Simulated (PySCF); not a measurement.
**What settings do to a single point of [TlH2]+**

The sound run of [TlH2]+ (singlet) uses PySCF 2.14.0, RKS PBE, Tl def2-SVP with ECP60, H def2-SVP; non-relativistic Hamiltonian with scalar-relativistic core potentials where named; density fitting; no spin-orbit coupling, grid (50, 194), threshold 1e-8 Eh and 55 cycles, at the relaxed geometry:

```xyz
3

Tl    0.0000    0.0000    0.0000
H     0.0000    0.0000    1.6870
H     0.0000    0.0000   -1.6870
```

There Tl1 has a Mulliken charge of 0.79 e and the dipole about the centre of mass is 0.00 D. Each run below changes one thing and starts from free metal ions and neutral atoms unless it says otherwise; with 55 cycles, smearing, a level shift and second-order steps follow where DIIS fails, and their cycles count. Energy shifts count from the sound run.

```csv
change,outcome,cycles,energy shift (eV),largest force component (eV/Å),charge on Tl1 (e),dipole about the centre of mass (D)
"charge changed by +1, spin kept, limit 89 cycles",refused,–,–,–,–,–
"start from the bare core Hamiltonian, limit 76 cycles",converged,7,0.0000,0.00,0.79,0.00
all coordinates × 1.12,converged,6,0.39,1.65,0.75,0.00
"grid (40, 110)",converged,6,-0.0001,0.02,0.79,0.00
```

**Question.** How does the run with this change end: threshold 1e-06?

**Answer.** outcome converged, cycles 5, energy shift (eV) 0.0000, largest force component (eV/Å) 0.00, charge on Tl1 (e) 0.79, dipole about the centre of mass (D) 0.00.

Forces carry noise of the integration grid, about 0.01 to 0.03 eV/Å.

One of the runs behind this, made with PySCF (3 atoms in its input), took 2.3 s of wall time on 2 threads of Arm Neoverse V2. The host was shared with other jobs, which can slow a run.
